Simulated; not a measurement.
Values are calculated unless marked as measured or tabulated.
Pu1.9+, configuration [Rn] 5f6 7s(up 0.1, down 0) (fractional occupations, a model configuration).

Level of theory: scalar-relativistic Kohn-Sham, r2SCAN, spin-polarised, spherical densities, finite nucleus; open shells are filled with parallel spins first (spin-orbit coupling, left out, can overturn this in heavy ions); meta-GGA in the generalised Kohn-Sham scheme; Fermi nuclear charge, rms radius 5.8948 fm (a radial shooting solver on a logarithmic mesh with Libxc functionals).

Energy parts (hartree):
| part | energy |
|---|---|
| total | -29552.2589 |
| kinetic | 35024.6830 |
| electron-nucleus | -75019.2228 |
| Hartree | 10933.2424 |
| exchange-correlation | -490.9614 |

Orbitals (lengths in bohr, moments of r in powers of bohr):
| orbital | occ. | eigenvalue (hartree) | <r^2> | <r> |
|---|---|---|---|---|
| 1s up | 1 | -4495.257 | 0.0002464 | 0.01322 |
| 1s down | 1 | -4495.257 | 0.0002464 | 0.01322 |
| 2s up | 1 | -849.1743 | 0.003668 | 0.05548 |
| 2s down | 1 | -849.1748 | 0.003668 | 0.05548 |
| 2p up | 3 | -700.5377 | 0.003317 | 0.05199 |
| 2p down | 3 | -700.5379 | 0.003317 | 0.05199 |
| 3s up | 1 | -216.7511 | 0.02347 | 0.1431 |
| 3s down | 1 | -216.7206 | 0.02347 | 0.1431 |
| 3p up | 3 | -175.5593 | 0.02538 | 0.1478 |
| 3p down | 3 | -175.5276 | 0.02538 | 0.1478 |
| 3d up | 5 | -140.8037 | 0.02120 | 0.1347 |
| 3d down | 5 | -140.7798 | 0.02120 | 0.1347 |
| 4s up | 1 | -56.52073 | 0.1078 | 0.3092 |
| 4s down | 1 | -56.50622 | 0.1079 | 0.3093 |
| 4p up | 3 | -43.02639 | 0.1263 | 0.3336 |
| 4p down | 3 | -43.01697 | 0.1264 | 0.3337 |
| 4d up | 5 | -29.75389 | 0.1377 | 0.3460 |
| 4d down | 5 | -29.74232 | 0.1377 | 0.3460 |
| 4f up | 7 | -15.86457 | 0.1355 | 0.3406 |
| 4f down | 7 | -15.83945 | 0.1354 | 0.3405 |
| 5s up | 1 | -13.01738 | 0.4613 | 0.6427 |
| 5s down | 1 | -12.92949 | 0.4579 | 0.6403 |
| 5p up | 3 | -8.83611 | 0.5873 | 0.7236 |
| 5p down | 3 | -8.71050 | 0.5821 | 0.7203 |
| 5d up | 5 | -4.47607 | 0.8132 | 0.8462 |
| 5d down | 5 | -4.31592 | 0.8070 | 0.8424 |
| 5f up | 6 | -0.57245 | 2.286 | 1.359 |
| 5f down | 0 | -0.41099 | 2.595 | 1.428 |
| 6s up | 1 | -2.34996 | 2.245 | 1.417 |
| 6s down | 1 | -2.20621 | 2.328 | 1.442 |
| 6p up | 3 | -1.34468 | 3.433 | 1.748 |
| 6p down | 3 | -1.24289 | 3.596 | 1.788 |
| 7s up | 0.1 | -0.50220 | 13.77 | 3.514 |
| 7s down | 0 | -0.43145 | 15.05 | 3.654 |

The highest occupied level is 7s up at -13.665 eV. The electron density at the nucleus is 8.022e+06 e/bohr^3 (large components only). The density falls to 0.001 e/bohr^3 at r = 3.79 bohr. Spin moment in Bohr magnetons: 6.1. Summed over all electrons, <r^2> = 57.97 bohr^2, which gives a Langevin (diamagnetic) susceptibility term of -45.9 x 10^-6 cm^3/mol. The spin density at the nucleus is 17.1 e/bohr^3 (1s 0.2, 2s -0.9, 3s -22.8, 4s 29.2, 5s -100.0, 6s 86.7, 7s 24.7).

The run behind this took 0.3 s on one thread (processor not recorded).
